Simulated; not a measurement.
Values are calculated unless marked as measured or tabulated.
Species: Am27+. Configuration: [Xe] 4f14.

Level of theory: Dirac Kohn-Sham, PBE, spin-unpolarised, spherical densities, finite nucleus; Fermi nuclear charge, rms radius 5.9048 fm (a radial shooting solver on a logarithmic mesh with Libxc functionals).

Energy parts (Ry):
total: -60411.4733
kinetic: 75336.5349
electron-nucleus: -153479.2171
Hartree: 18690.4260
exchange-correlation: -959.2171

Orbitals (lengths in bohr, moments of r in powers of bohr; r(max) is where P^2 peaks):
orbital  occ.  eigenvalue (Ry)      <r>    r(max)      <r^2>       <r^4>
1s1/2       2        -9246.488  0.01302  0.007664  0.0002392   1.653e-07
2s1/2       2        -1791.519  0.05379   0.04622   0.003501  0.00002202
2p1/2       2        -1733.485  0.04332   0.03266   0.002391  0.00001243
2p3/2       4        -1403.101  0.05397   0.04198   0.003551  0.00002481
3s1/2       2        -495.6082   0.1401    0.1306    0.02263   0.0007792
3p1/2       2        -468.7370   0.1313    0.1206    0.02023   0.0006550
3p3/2       4        -391.8011   0.1503    0.1390    0.02628    0.001081
3d3/2       4        -349.0234   0.1293    0.1066    0.01962   0.0006769
3d5/2       6        -333.6716   0.1349    0.1114    0.02122   0.0007798
4s1/2       2        -165.8601   0.3023    0.2895     0.1033     0.01524
4p1/2       2        -153.5137   0.2997    0.2848     0.1023     0.01529
4p3/2       4        -132.8549   0.3359    0.3198     0.1281     0.02374
4d3/2       4        -113.1418   0.3302    0.3065     0.1255     0.02397
4d5/2       6        -109.3411   0.3407    0.3163     0.1333     0.02694
4f5/2       6        -83.43640   0.3237    0.2656     0.1215     0.02526
4f7/2       8        -82.39658   0.3286    0.2698     0.1250     0.02664
5s1/2       2        -73.08517   0.5933    0.5814     0.3923      0.2095
5p1/2       2        -67.85952   0.6064    0.5919     0.4112      0.2322
5p3/2       4        -61.73196   0.6634    0.6520     0.4914      0.3294

The highest occupied level is 5p3/2 at -839.91 eV. The electron density at the nucleus is 7.883e+06 e/bohr^3.

The run behind this took 0.12 s (wall time) on one thread (processor not recorded).
